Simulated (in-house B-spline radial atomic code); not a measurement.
Ionisation energies along the 87-electron series, configuration [Xe] 4f14 5d10 5f7 6s2, as differences of self-consistent energies. NIST's values go from ground level to ground level; the uncertainty of those that are theory runs from under 0.1 % in few-electron ions to several per cent in heavy many-electron ones. Computed with a radial B-spline atomic code at the basis-set limit: non-relativistic Hartree-Fock, average of the configuration, point nuclei.

For ions that NIST doesn't list, the configuration is carried over from the isoelectronic series.

This level leaves out relativity, spin-orbit splitting included, which matters for heavy ions.

| ion | configuration after | ionisation energy (eV) | IE/(q+1)² (eV) | tabulated value (eV) | computed minus tabulated (eV) |
| --- | --- | --- | --- | --- | --- |
| No15+ | [Xe] 4f14 5d10 5f6 6s2 | 300.4 | 1.1736 | 312 | -11.6 |
| Lr16+ | [Xe] 4f14 5d10 5f6 6s2 | 332.7 | 1.1513 | 344 | -11.3 |
| Rf17+ | [Xe] 4f14 5d10 5f6 6s2 | 366.3 | 1.1305 | - | - |
| Db18+ | [Xe] 4f14 5d10 5f6 6s2 | 401.1 | 1.111 | - | - |
| Sg19+ | [Xe] 4f14 5d10 5f6 6s2 | ? | ? | - | - |
| Bh20+ | [Xe] 4f14 5d10 5f6 6s2 | ? | ? | - | - |
| Hs21+ | [Xe] 4f14 5d10 5f6 6s2 | 512.7 | 1.0594 | - | - |
| Mt22+ | [Xe] 4f14 5d10 5f6 6s2 | 552.4 | 1.0442 | - | - |
| Ds23+ | [Xe] 4f14 5d10 5f6 6s2 | 593.2 | 1.0299 | - | - |
| Rg24+ | [Xe] 4f14 5d10 5f6 6s2 | 635.2 | 1.0163 | - | - |
| Cn25+ | [Xe] 4f14 5d10 5f6 6s2 | 678.4 | 1.0036 | - | - |
| Fl27+ | [Xe] 4f14 5d10 5f6 6s2 | 768.3 | 0.97999 | - | - |
| Mc28+ | [Xe] 4f14 5d10 5f6 6s2 | 815.0 | 0.96909 | - | - |
| Lv29+ | [Xe] 4f14 5d10 5f6 6s2 | 862.9 | 0.95874 | - | - |
| Ts30+ | [Xe] 4f14 5d10 5f6 6s2 | ? | ? | - | - |
| Og31+ | [Xe] 4f14 5d10 5f6 6s2 | 962.0 | 0.93949 | - | - |

(1) Fill in the row of Sg19+.

(2) Fill in the row of Bh20+.

(3) Fill in the row of Ts30+.

## Answers

(1) ionisation energy (eV): 437.1; IE/(q+1)² (eV): 1.0927.

(2) ionisation energy (eV): 474.3; IE/(q+1)² (eV): 1.0755.

(3) ionisation energy (eV): 911.9; IE/(q+1)² (eV): 0.94888.

Timing: 32 timed runs behind this took 0.07 to 0.28 s of wall time each (median 0.12 s), on one thread (processor not recorded).
